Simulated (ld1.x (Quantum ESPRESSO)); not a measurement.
**Pseudopotential generation for Sm (Z = 62): TM, LDA (PZ), scalar-relativistic.**

- Element: samarium
- Generator: ld1.x (Quantum ESPRESSO) 7.5
- Type: norm-conserving Troullier–Martins (Kleinman–Bylander form)
- Functional: LDA (PZ)
- Relativity: scalar-relativistic
- Frozen core: [Xe]
- Valence charge: 8
- Reference configuration: 4f6 5d0 6s2 6p0
- Partial waves: 6s (bound): rc 3.05 bohr; 6p (bound, empty): rc 3.10 bohr; 5d (bound, empty): rc 3.85 bohr; 4f (bound): rc 0.95 bohr
- Local potential: all-electron potential smoothed inside 1.10 bohr (lloc = -2)
- Core correction: none

(1) Does the generator finish with these settings?

## Answers

(1) No. ld1.x (Quantum ESPRESSO) 7.5 stopped with "run_pseudo: Errors in PS-KS equation": the pseudo-atom solver did not find the valence states with the expected number of nodes, which is the usual sign of a ghost state.

Cost: the calculation behind this lasted 0.78 s of wall time on one thread (processor not recorded).
